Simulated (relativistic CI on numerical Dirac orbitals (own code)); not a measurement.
Radial parameters of Mt56+

Method of calculation: Dirac-Coulomb-Breit CI, KLI orbitals optimised for each configuration, model QED, unscaled Slater integrals (own radial code, finite nucleus).

Slater integrals F^k, G^k are unscaled and averaged over j, outside the closed core [Ar] 3d10 4p6 4d10; ζ comes from projecting the Hamiltonian with its Breit term on Σ l·s of the shell.

- 4s2 4f7: F^2(4f,4f) = 445100, F^4(4f,4f) = 292130, F^6(4f,4f) = 214310, ζ(4f) = 83300 cm⁻¹; <r>(4f) = 0.2394, <r^2>(4f) = 0.06502 (bohr units).
- 4s2 4f6 5s: F^2(4f,4f) = 447410, F^4(4f,4f) = 293740, F^6(4f,4f) = 215520, ζ(4f) = 84312, G^3(4f,5s) = 61938 cm⁻¹; <r>(4f) = 0.2383, <r^2>(4f) = 0.06444, <r>(5s) = 0.4159, <r^2>(5s) = 0.1936 (bohr units).
- 4s2 4f5 5s2: F^2(4f,4f) = 449840, F^4(4f,4f) = 295420, F^6(4f,4f) = 216790, ζ(4f) = 85332 cm⁻¹; <r>(4f) = 0.2372, <r^2>(4f) = 0.06382 (bohr units).

Averages of the first 6 configurations, taken without configuration mixing, which lowers the lowest level and can move excited configurations by several eV; other configurations of the list can lie among them:

```
Configuration  Parity  States  Average energy above the lowest level (eV)
      4s2 4f7     odd    3432                                       122.6
   4s2 4f6 5s    even    6006                                       692.4
  4s2 4f5 5s2     odd    2002                                      1280.6
       4s 4f8    even    6006                                      1974.2
          4f9     odd    2002                                      3830.8
      4f7 5s2     odd    3432                                      4993.0
```

Timing: the calculation behind this took 1.5 s (wall time) on one thread (processor not recorded).
